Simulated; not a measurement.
Ideal-gas functions of `O=CBF` at 800 K and 1 bar, from a frequency run at PBE0-D4/def2-TZVP.

Molar mass 59.84 g/mol, point group Cs (symmetry number 1), electronic degeneracy 1, moments of inertia 10.25, 123.038, 133.288 u Å². Harmonic wavenumbers (cm⁻¹, unscaled): 42, 265, 470, 689, 976, 1005, 1090, 1329, 1431, 1792, 2660, 2860.

Use S(trans) = R[1.5 ln M + 2.5 ln T − 1.1517]; rotational temperatures θ = 24.2544 K / I; S(rot) = R[ln(√π/σ · √(T³/θAθBθC)) + 1.5]; for each mode x = 1.438777 ν̃/T, S = R[x/(eˣ − 1) − ln(1 − e⁻ˣ)] and H = RT x/(eˣ − 1); 1 cm⁻¹ = 0.0119627 kJ/mol; R = 8.31446 J/(mol·K).

By hand: the entropy, in J/(mol·K).

Translation 180.4. Rotation: θ = 2.3663, 0.1971, 0.182 K, giving 110.9. Vibration, mode by mode: 29.79, 14.55, 9.96, 7.04, 4.63, 4.44, 3.93, 2.80, 2.43, 1.45, 0.41, 0.30, in all 81.7. Electronic 0.0. Sum 373.0 J/(mol·K).

By hand: H − E and G − E in kJ/mol, counted from the electronic energy.

Zero-point energy ½ × 14609 × 0.0119627 = 87.4; thermal vibration 30.5; translation, rotation and pV give 4 RT = 26.6. H − E = 144.5 kJ/mol, and G − E = 144.5 − 800 × 373.0/1000 = -153.9 kJ/mol.

Vibration gives 22 % of the entropy, 29.8 J/(mol·K) of it from the mode under 150 cm⁻¹: soft modes count most, and the harmonic formula is weakest for them. The sum counts one conformer and one mirror image; others add a mixing term.

Wall-clock times of runs on this molecule (6 atoms): PBE0-D4/def2-TZVP vibrational analysis, 32 s; PBE0-D4/def2-TZVP relaxation, 74 s. They ran on 2 threads of Intel Xeon Platinum 8488C. The hosts were shared, so the times are rough. The program was a development build.
